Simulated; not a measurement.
The numbers below are computed, except where a source is named.
Species: Mt. Configuration: [Rn] 5f14 6d7 7s2 (a chosen configuration; the ground configuration is not known). Level of theory: scalar-relativistic Kohn-Sham, AM05, spin-polarised, spherical densities, finite nucleus; open shells are filled with parallel spins first (spin-orbit coupling, left out, can overturn this in heavy ions); Fermi nuclear charge, rms radius 6.02 fm (estimated from 0.836 A^(1/3) + 0.57 fm) (a radial shooting solver on a logarithmic mesh with Libxc functionals).

Normalised radial functions P(r) = r R(r), r in bohr:

```
   r/bohr * 7s down (the largest magnitude, 0.678, reaches the edge; | marks zero)
 0.002579                             | *
 0.003552                             | *
 0.004853                             | *
  0.00663                             | *
 0.009057                             |*
  0.01237                            *|
  0.01704                           * |
  0.02328                          *  |
   0.0318                          *  |
  0.04345                            *|
  0.05936                             |  *
  0.08109                             |    *
   0.1117                             | *
   0.1526                         *   |
   0.2084                       *     |
   0.2847                             | *
    0.389                             |        *
   0.5314                             |*
   0.7318                 *           |
   0.9998                    *        |
    1.366                             |        *
    1.866                             |                        *
    2.549                             |                          *
    3.483                             |                  *
    4.796                             |        *
    6.552                             |  *
    8.951                             |*
```

7s down: eigenvalue -7.401 eV, 6 radial nodes at r = 0.0108, 0.0471, 0.122, 0.264, 0.540, 1.18 bohr, <r> = 2.74 bohr, 90 % of the charge inside 4.06 bohr.

Timing: the run behind this needed 0.51 s of wall time on one thread (processor not recorded).
